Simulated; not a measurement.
Reaction (hydrogenolysis of a C–In bond): `C[Si](C)(C)[CH2][In]([Cl])[Cl]` + H₂ → `C[Si](C)(C)C` + `[Cl][InH][Cl]`

Program: an electronic-structure code. Geometries: PBE0-D4/def2-TZVP. ΔE: electronic, gas phase. CCSD(T)/CBS adds triple-zeta CCSD(T) − MP2 to the extrapolated MP2 energy (def2 sets, frozen cores). This one scheme is used for every species. Functionals use def2-TZVPP. HSE06 is defined as in plane-wave codes. def2 core potentials past Kr. For In outer-core shells are correlated without core-valence functions, which leaves a few kJ/mol of doubt a bond. One conformer a species, not always the lowest.

| level | ΔE (kJ/mol) | difference from CCSD(T)/CBS |
| --- | --- | --- |
| LDA (SPW92) | -15.0 | -15.0 |
| BLYP-D4 | -7.0 | -7.0 |
| ωB97X-V | -17.1 | -17.1 |
| r2SCANh | -18.0 | -18.0 |
| r2SCAN0 | -20.9 | -20.9 |
| HSE06 | -25.1 | -25.1 |
| CAM-B3LYP | -34.0 | -34.0 |
| RPA@PBE/def2-TZVPP | -5.0 | -5.0 |
| CCSD/def2-TZVPP | -13.7 | -13.7 |
| SCS-MP2/def2-QZVPP | -0.9 | -0.9 |
| CCSD(T)/CBS | 0.0 | 0 |

Largest T1 diagnostic among the species: 0.013.

In def2-TZVPP, CCSD(T) changes the Hartree–Fock value by +46.7 kJ/mol (the triples alone add +8.8 kJ/mol) and MP2 changes it by +60.0 kJ/mol. The D4 term adds +20.3 kJ/mol with B3LYP and +12.1 kJ/mol with PBE0; it sums over pairs of atoms, weighted by their polarisabilities, and B3LYP, whose exchange is more repulsive, gets the larger term.

CCSD(T)/CBS has its own doubt, a few kJ/mol and more with outer-core shells, so smaller differences from it don't rank the levels.

B3LYP here is the variant with VWN-RPA as its local correlation; programs differ in this.

Wall-clock times of runs on species here (2 to 4 atoms): CCSD(T)/def2-QZVPP single point, 0.15 s; PBE0-D4/def2-TZVP vibrational analysis (2 runs), 0.15 to 38 s each. They ran on 2 threads (processor not recorded). The program was a development build.
